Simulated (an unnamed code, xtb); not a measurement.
Isomers of C3H2MgO in order of energy

4 gas-phase structures of C3H2MgO, found in a search over its isomers (lower ones may exist). Each was relaxed with GFN2-xTB:

A. a singlet given by its coordinates
B. `O=C1C=[C]1[MgH]`, a singlet
C. `O=[C]1C=[CH][Mg]1`, a singlet
D. `O=CC#[C][MgH]`, a singlet

A (Å):

```xyz
7

C     1.7102   -2.5347   -1.6854
C     0.3711   -2.3388   -1.4591
C    -0.3018   -1.6005   -0.6959
Mg    1.6465   -0.6998    0.0673
O     2.4358   -1.4877   -1.6076
H     2.1667   -3.5197   -1.8103
H    -1.3047   -1.2233   -0.6396
```

Close contacts (Å): C1–C2 1.37, C1–O5 1.28, C2–C3 1.26, C3–Mg4 2.28, Mg4–O5 2.01, C1–H6 1.09, C3–H7 1.07.

**Question.** Estimate their order in r2SCAN-D4/def2-SVP energy at these geometries, lowest first.

**Answer.** Calculated order at r2SCAN-D4/def2-SVP: C (0.0), D (5.5), A (7.2), B (11.0) kcal/mol.

Energies above the lowest of each column, in kcal/mol; the last columns are at PBE0-D3(BJ)/pcseg-1 geometries (a dash: not run or not comparable):

```tsv
structure	GFN2-xTB	HF/STO-3G	r2SCAN-D4/def2-SVP	PBE0-D3(BJ)/pcseg-1	CCSD(T)/def2-SVP + ΔMP2/def2-TZVPP
C	12.0	25.4	0.0	0.0	0.0
D	14.0	0.0	5.5	5.7	1.9
A	0.0	59.7	7.2	9.6	7.0
B	17.5	20.2	11.0	10.3	–
```

CCSD(T)/def2-SVP + ΔMP2/def2-TZVPP puts C lowest of those it was run on; GFN2-xTB picks A, HF/STO-3G picks D. Some further structures that were screened fall inside this span and aren't listed. Frequencies (PBE0-D3(BJ)/pcseg-1) were run for A, C, D alone. The ΔMP2 step shifts differences by up to 4.2 kcal/mol, which makes them less sure. Large T1 diagnostics make some coupled-cluster values less sure. ΔMP2 is the change of the MP2 energy from the smaller to the larger basis.

Over these structures GFN2-xTB departs from r2SCAN-D4/def2-SVP by 6.1 kcal/mol on average once a common shift is removed. The r2SCAN-D4/def2-SVP energy: about 1.6 s on a shared host (unnamed code).

Hardware used for the timed run behind this: one thread of Intel Xeon Platinum 8488C (Sapphire Rapids). The machine was shared, and the unnamed code was a development build.
